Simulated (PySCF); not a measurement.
Run record for `C#C/C(=C\CCl)F`: HSE06/ANO-RCC-VDZP, IEF-PCM water, full TDDFT, 1 singlet.

Method: TDDFT HSE06/ANO-RCC-VDZP, vertical, IEF-PCM water (non-equilibrium linear response), core orbitals frozen in the response (PySCF 2.14.0, density-fitted response routines). Geometry: GFN2-xTB. A driver script takes a list of jobs; this job's settings line and coordinates (Å) are shown.

Command:
```bash
OMP_NUM_THREADS=1 python probes_run.py task.json out
```

Input:
```
{"job": {"kind": "uv", "xc": "HSE06", "basis": "ANO-RCC-VDZP", "solvent": "water", "nstates": 1, "ntriplets": 0, "tda": false}, "charge": 0, "multiplicity": 1}
C      2.157672     1.329828    -0.308658
C      1.487106     0.346908    -0.146141
C      0.749124    -0.838931     0.069914
F      1.504098    -1.921733     0.355799
C     -0.577025    -0.964179    -0.002447
C     -1.484496     0.168777    -0.292826
Cl    -2.304044     0.685320     1.230982
H      2.724336     2.200914    -0.455384
H     -1.023771    -1.924820     0.204873
H     -0.945463     1.038986    -0.665384
H     -2.282111    -0.118400    -0.976770
```

Output:
```
coarse grid: 10624 points
cycle   1  E = -752.1158934173  dE =  9.838e-01  |g| = 4.984e-01  |ddm| = 4.735e+00
cycle   2  E = -752.0758946384  dE =  4.000e-02  |g| = 6.834e-01  |ddm| = 8.705e-01
cycle   3  E = -752.1661670008  dE = -9.027e-02  |g| = 1.241e-01  |ddm| = 5.565e-01
cycle   4  E = -752.1693136821  dE = -3.147e-03  |g| = 5.713e-02  |ddm| = 1.542e-01
cycle   5  E = -752.1700786010  dE = -7.649e-04  |g| = 1.544e-02  |ddm| = 5.964e-02
cycle   6  E = -752.1701357712  dE = -5.717e-05  |g| = 3.522e-03  |ddm| = 1.605e-02
cycle   7  E = -752.1701392899  dE = -3.519e-06  |g| = 9.828e-04  |ddm| = 4.187e-03
final grid: 100880 points
cycle   8  E = -752.1787432356  dE = -3.349e-05  |g| = 7.048e-03  |ddm| = 4.016e-02
cycle   9  E = -752.1787294250  dE =  1.381e-05  |g| = 1.120e-02  |ddm| = 1.288e-02
cycle  10  E = -752.1787529101  dE = -2.349e-05  |g| = 7.111e-04  |ddm| = 7.849e-03
cycle  11  E = -752.1787530428  dE = -1.327e-07  |g| = 3.082e-04  |ddm| = 1.113e-03
cycle  12  E = -752.1787530665  dE = -2.369e-08  |g| = 9.393e-05  |ddm| = 4.230e-04
cycle  13  E = -752.1787530509  dE =  1.563e-08  |g| = 2.859e-05  |ddm| = 1.085e-04
cycle  14  E = -752.1787530511  dE = -1.739e-10  |g| = 1.387e-05  |ddm| = 3.621e-05
converged SCF energy = -752.1787530511

Static polarisability (au): isotropic 87.041, principal 56.527 79.565 125.029

Singlet excitations
state   eV       nm        f      main configurations
  1   5.3747    230.7   0.40991   H->L 0.90
```

The SCF starts on a coarse grid where the log names one; the energy can jump when the final grid takes over, and dE then counts from the start density on the new grid. H and L stand for HOMO and LUMO; the number after each pair is its weight.

Q: Give S1 in cm⁻¹ and kJ/mol.

A: 5.3747 eV × 8065.54 = 43350 cm⁻¹; × 96.485 = 518.6 kJ/mol.

Q: Give the mean polarisability as a volume in Å³, and the ratio of the largest to the smallest principal value.

A: 87.041 au × 0.148185 = 12.90 Å³; 125.029/56.527 = 2.21.

In short: SCF converged in 14 cycles with 122 basis and 822 fitting functions; HOMO -6.90 eV, LUMO -1.70 eV; lowest singlet 5.37 eV; mean polarisability 87.0 au.

ANO-RCC sets were contracted for a scalar-relativistic Hamiltonian, but ran non-relativistically here. The structure is a single GFN2-xTB conformer; no vibrational corrections. The basis is contracted for a relativistic Hamiltonian, but the run is non-relativistic.

Time: 15 s wall; peak memory 0.72 GiB. Hardware: one thread, Arm Neoverse V2 (aarch64), no GPU, shared host.

The values belong to the conformer `[CH:1]#[C:2]/[C:3]([F:4])=[CH:5]\[CH2:6][Cl:7]`: C3–C5–C6–Cl7 -104°.
